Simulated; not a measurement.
The numbers below are computed, except where a source is named.
Problem. Isoelectronic series with 7 electrons, each ion in its NIST ground configuration. Code: a radial shooting solver on a logarithmic mesh with Libxc functionals. Model: Dirac Kohn-Sham, PBE, spin-unpolarised, spherical densities, finite nucleus; open shells fill j = l - 1/2 first; Fermi nuclear charge, rms radius of each element as measured or else 0.836 A^(1/3) + 0.57 fm. Total energies (hartree) and orbital eigenvalues (eV) (* marks an orbital that is empty in some or all of the ions):

ion,configuration,E (hartree),3p3/2*,3p1/2*,3s1/2*,2p3/2,2p1/2,2s1/2
Hg73+,[He] 2s2 2p3,-11095.1948,-8550.217,-9149.000,-9272.471,-19510.59,-21601.68,-21976.63
Cm89+,[He] 2s2 2p3,-16980.1274,-12782.61,-14237.56,-14401.71,-28939.07,-33975.52,-34481.01
Rf97+,[He] 2s2 2p3,-20703.6046,-15254.20,-17458.64,-17639.28,-34404.67,-42013.92,-42573.10

Estimate the row of Ra81+ ([He] 2s2 2p3).

Solution. E (hartree) -13810.3860; 3p3/2* -10550.82; 3p1/2* -11495.75; 3s1/2* -11639.23; 2p3/2 -23978.57; 2p1/2 -27262.41; 2s1/2 -27701.00.

Time and hardware: 4 timed runs behind this took 0.04 to 0.05 s of wall time each, on one thread (processor not recorded).
